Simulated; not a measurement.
Q: All-electron atom: Bh3+ in [Rn] 5f14 6d4. Calculated with a radial shooting solver on a logarithmic mesh with Libxc functionals: Dirac Kohn-Sham, PBE, spin-unpolarised, spherical densities, finite nucleus; open shells fill j = l - 1/2 first; Fermi nuclear charge, rms radius 5.97 fm (estimated from 0.836 A^(1/3) + 0.57 fm). Some entries of the table are withheld. Estimate them.

| orbital | occ. | eigenvalue (Ry) | <1/r> (bohr^-1) | <r> (bohr) |
|---|---|---|---|---|
| 1s1/2 | 2 | -12441.45 | 166.1 | 0.01070 |
| 2s1/2 | 2 | -2474.011 | 43.79 | 0.04394 |
| 2p1/2 | 2 | -2404.911 | (1) | 0.03454 |
| 2p3/2 | 4 | -1788.224 | (2) | 0.04705 |
| 3s1/2 | 2 | -655.1878 | 15.53 | 0.1157 |
| 3p1/2 | 2 | -621.9570 | (3) | 0.1074 |
| 3p3/2 | 4 | -474.4357 | (4) | 0.1297 |
| 3d3/2 | 4 | -422.3245 | 10.92 | 0.1108 |
| 3d5/2 | 6 | -395.6958 | 10.19 | 0.1171 |
| 4s1/2 | 2 | -183.1858 | 6.637 | 0.2487 |
| 4p1/2 | 2 | -167.2142 | 6.548 | 0.2446 |
| 4p3/2 | 4 | -125.9785 | 5.015 | 0.2859 |
| 4d3/2 | 4 | -100.9976 | 4.846 | 0.2780 |
| 4d5/2 | 6 | -94.02471 | 4.585 | 0.2894 |
| 4f5/2 | 6 | -61.15096 | 4.362 | 0.2696 |
| 4f7/2 | 8 | -59.14104 | 4.265 | 0.2749 |
| 5s1/2 | 2 | -46.39356 | 3.047 | (5) |
| 5p1/2 | 2 | -39.46922 | 2.941 | 0.5080 |
| 5p3/2 | 4 | -28.13888 | 2.346 | 0.5919 |
| 5d3/2 | 4 | -18.03393 | 2.134 | 0.6345 |
| 5d5/2 | 6 | -16.39235 | 2.026 | 0.6613 |
| 6s1/2 | 2 | -9.13861 | 1.306 | 1.055 |
| 6p1/2 | 2 | -6.85146 | 1.189 | 1.145 |
| 5f5/2 | 6 | -4.82051 | 1.596 | 0.8207 |
| 6p3/2 | 4 | -4.80698 | 0.9351 | 1.390 |
| 5f7/2 | 8 | -4.52003 | 1.552 | 0.8426 |
| 6d3/2 | 4 | -2.31489 | 0.6849 | 1.859 |
| 7s1/2 | 0 | -2.25733 | 0.5115 | 2.499 |
| 6d5/2 | 0 | -2.16059 | 0.6443 | 1.964 |
| 7p1/2 | 0 | -1.73805 | (6) | 2.875 |
| 7p3/2 | 0 | -1.44356 | (7) | 3.372 |

A: 
(1) 2p1/2 <1/r> (bohr^-1): 44.12
(2) 2p3/2 <1/r> (bohr^-1): 27.22
(3) 3p1/2 <1/r> (bohr^-1): 15.52
(4) 3p3/2 <1/r> (bohr^-1): 11.02
(5) 5s1/2 <r> (bohr): 0.4974
(6) 7p1/2 <1/r> (bohr^-1): 0.4407
(7) 7p3/2 <1/r> (bohr^-1): 0.3718

Cost: the calculation behind this took 0.2 s of wall time on one thread (processor not recorded).
